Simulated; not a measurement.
Problem. These are the eigenvalues of the occupied orbitals of an atom or ion with whole-number occupations (eV). Calculated with a radial shooting solver on a logarithmic mesh with Libxc functionals: non-relativistic Kohn-Sham, LDA (Slater exchange, Perdew-Wang correlation), spin-unpolarised, spherical densities, point nucleus.

1s: -85375.40
2s: -16424.76
2p: -15925.58
3s: -5643.085
3p: -5411.148
3d: -4985.124
4s: -2707.577
4p: -2603.669
4d: -2419.779

Which element is it, and in what charge state? The configuration may be excited.

Solution. Z = 84, polonium, charge +47: Po47+ in [Kr] 4d1. The list shows which subshells hold electrons but not how many an open one holds; the 1s level, -3137.5 hartree, gives Z - s = 79.2 by -(Z - s)^2/2, which with screening narrows Z to a few neighbours, and the depths of the outer levels then fix element, charge and occupations together.

The calculation behind this took 0.08 s on one thread (processor not recorded).
